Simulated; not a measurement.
Rf I, configuration [Rn] 5f14 6d2 7s2 (the NIST ground configuration).

Method: scalar-relativistic Kohn-Sham, Slater X-alpha with alpha = 1.035, spin-polarised, spherical densities, finite nucleus; open shells are filled with parallel spins first (spin-orbit coupling, left out, can overturn this in heavy ions); Fermi nuclear charge, rms radius 5.95 fm (estimated from 0.836 A^(1/3) + 0.57 fm); computed with a radial shooting solver on a logarithmic mesh with Libxc functionals.

Energy parts (hartree):
part                    energy
total              -38747.1885
kinetic             48450.3248
electron-nucleus  -100522.0926
Hartree             14206.5247
exchange             -881.9455

Orbitals (lengths in bohr, moments of r in powers of bohr; <r^-3> diverges for s and p1/2; r(max) is where P^2 peaks; r(90%) holds 90 % of the orbital's charge):
[
 {"orbital": "1s up", "occ.": "1", "eigenvalue (hartree)": "-5815.921", "<r^2>": "0.0001806", "r(max)": "0.006343", "r(90%)": "0.0211", "<r^-3>": "-"},
 {"orbital": "1s down", "occ.": "1", "eigenvalue (hartree)": "-5815.921", "<r^2>": "0.0001806", "r(max)": "0.006343", "r(90%)": "0.0211", "<r^-3>": "-"},
 {"orbital": "2s up", "occ.": "1", "eigenvalue (hartree)": "-1147.050", "<r^2>": "0.002646", "r(max)": "0.03938", "r(90%)": "0.0740", "<r^-3>": "-"},
 {"orbital": "2s down", "occ.": "1", "eigenvalue (hartree)": "-1147.049", "<r^2>": "0.002646", "r(max)": "0.03938", "r(90%)": "0.0740", "<r^-3>": "-"},
 {"orbital": "2p up", "occ.": "3", "eigenvalue (hartree)": "-905.1432", "<r^2>": "0.002560", "r(max)": "0.03510", "r(90%)": "0.0749", "<r^-3>": "82420"},
 {"orbital": "2p down", "occ.": "3", "eigenvalue (hartree)": "-905.1417", "<r^2>": "0.002560", "r(max)": "0.03510", "r(90%)": "0.0749", "<r^-3>": "82420"},
 {"orbital": "3s up", "occ.": "1", "eigenvalue (hartree)": "-301.8762", "<r^2>": "0.01701", "r(max)": "0.1126", "r(90%)": "0.179", "<r^-3>": "-"},
 {"orbital": "3s down", "occ.": "1", "eigenvalue (hartree)": "-301.8762", "<r^2>": "0.01701", "r(max)": "0.1126", "r(90%)": "0.179", "<r^-3>": "-"},
 {"orbital": "3p up", "occ.": "3", "eigenvalue (hartree)": "-236.3821", "<r^2>": "0.01932", "r(max)": "0.1186", "r(90%)": "0.193", "<r^-3>": "21080"},
 {"orbital": "3p down", "occ.": "3", "eigenvalue (hartree)": "-236.3821", "<r^2>": "0.01932", "r(max)": "0.1186", "r(90%)": "0.193", "<r^-3>": "21080"},
 {"orbital": "3d up", "occ.": "5", "eigenvalue (hartree)": "-190.1750", "<r^2>": "0.01628", "r(max)": "0.09756", "r(90%)": "0.183", "<r^-3>": "2057"},
 {"orbital": "3d down", "occ.": "5", "eigenvalue (hartree)": "-190.1744", "<r^2>": "0.01628", "r(max)": "0.09756", "r(90%)": "0.183", "<r^-3>": "2057"},
 {"orbital": "4s up", "occ.": "1", "eigenvalue (hartree)": "-82.84158", "<r^2>": "0.07631", "r(max)": "0.2491", "r(90%)": "0.371", "<r^-3>": "-"},
 {"orbital": "4s down", "occ.": "1", "eigenvalue (hartree)": "-82.84065", "<r^2>": "0.07631", "r(max)": "0.2491", "r(90%)": "0.371", "<r^-3>": "-"},
 {"orbital": "4p up", "occ.": "3", "eigenvalue (hartree)": "-61.48457", "<r^2>": "0.09258", "r(max)": "0.2724", "r(90%)": "0.411", "<r^-3>": "5943"},
 {"orbital": "4p down", "occ.": "3", "eigenvalue (hartree)": "-61.48365", "<r^2>": "0.09258", "r(max)": "0.2724", "r(90%)": "0.411", "<r^-3>": "5943"},
 {"orbital": "4d up", "occ.": "5", "eigenvalue (hartree)": "-43.80438", "<r^2>": "0.09952", "r(max)": "0.2744", "r(90%)": "0.433", "<r^-3>": "541.9"},
 {"orbital": "4d down", "occ.": "5", "eigenvalue (hartree)": "-43.80327", "<r^2>": "0.09952", "r(max)": "0.2744", "r(90%)": "0.433", "<r^-3>": "541.9"},
 {"orbital": "4f up", "occ.": "7", "eigenvalue (hartree)": "-26.40590", "<r^2>": "0.09182", "r(max)": "0.2327", "r(90%)": "0.430", "<r^-3>": "126.9"},
 {"orbital": "4f down", "occ.": "7", "eigenvalue (hartree)": "-26.40508", "<r^2>": "0.09182", "r(max)": "0.2327", "r(90%)": "0.430", "<r^-3>": "126.9"},
 {"orbital": "5s up", "occ.": "1", "eigenvalue (hartree)": "-19.83933", "<r^2>": "0.3036", "r(max)": "0.5014", "r(90%)": "0.733", "<r^-3>": "-"},
 {"orbital": "5s down", "occ.": "1", "eigenvalue (hartree)": "-19.83785", "<r^2>": "0.3036", "r(max)": "0.5014", "r(90%)": "0.733", "<r^-3>": "-"},
 {"orbital": "5p up", "occ.": "3", "eigenvalue (hartree)": "-12.86788", "<r^2>": "0.3961", "r(max)": "0.5647", "r(90%)": "0.842", "<r^-3>": "1598"},
 {"orbital": "5p down", "occ.": "3", "eigenvalue (hartree)": "-12.86685", "<r^2>": "0.3961", "r(max)": "0.5648", "r(90%)": "0.842", "<r^-3>": "1597"},
 {"orbital": "5d up", "occ.": "5", "eigenvalue (hartree)": "-6.64794", "<r^2>": "0.5232", "r(max)": "0.6249", "r(90%)": "0.983", "<r^-3>": "124.4"},
 {"orbital": "5d down", "occ.": "5", "eigenvalue (hartree)": "-6.64633", "<r^2>": "0.5227", "r(max)": "0.6249", "r(90%)": "0.982", "<r^-3>": "124.4"},
 {"orbital": "5f up", "occ.": "7", "eigenvalue (hartree)": "-0.93554", "<r^2>": "0.9818", "r(max)": "0.7259", "r(90%)": "1.41", "<r^-3>": "17.61"},
 {"orbital": "5f down", "occ.": "7", "eigenvalue (hartree)": "-0.92323", "<r^2>": "0.9597", "r(max)": "0.7252", "r(90%)": "1.39", "<r^-3>": "17.83"},
 {"orbital": "6s up", "occ.": "1", "eigenvalue (hartree)": "-3.07801", "<r^2>": "1.414", "r(max)": "1.034", "r(90%)": "1.60", "<r^-3>": "-"},
 {"orbital": "6s down", "occ.": "1", "eigenvalue (hartree)": "-3.05300", "<r^2>": "1.398", "r(max)": "1.031", "r(90%)": "1.59", "<r^-3>": "-"},
 {"orbital": "6p up", "occ.": "3", "eigenvalue (hartree)": "-1.41942", "<r^2>": "2.299", "r(max)": "1.261", "r(90%)": "2.07", "<r^-3>": "253.6"},
 {"orbital": "6p down", "occ.": "3", "eigenvalue (hartree)": "-1.36747", "<r^2>": "2.247", "r(max)": "1.253", "r(90%)": "2.04", "<r^-3>": "262.1"},
 {"orbital": "6d up", "occ.": "2", "eigenvalue (hartree)": "-0.18925", "<r^2>": "6.816", "r(max)": "1.833", "r(90%)": "3.75", "<r^-3>": "7.767"},
 {"orbital": "6d down", "occ.": "0", "eigenvalue (hartree)": "-0.10960", "<r^2>": "7.790", "r(max)": "1.803", "r(90%)": "4.08", "<r^-3>": "7.611"},
 {"orbital": "7s up", "occ.": "1", "eigenvalue (hartree)": "-0.29853", "<r^2>": "10.18", "r(max)": "2.609", "r(90%)": "4.37", "<r^-3>": "-"},
 {"orbital": "7s down", "occ.": "1", "eigenvalue (hartree)": "-0.22333", "<r^2>": "11.49", "r(max)": "2.670", "r(90%)": "4.70", "<r^-3>": "-"}
]

The highest occupied level is 6d up at -5.150 eV. The density falls to 0.001 e/bohr^3 at r = 4.69 bohr. Spin moment in Bohr magnetons: 2.

Cost: the calculation behind this took 0.38 s on one thread (processor not recorded).
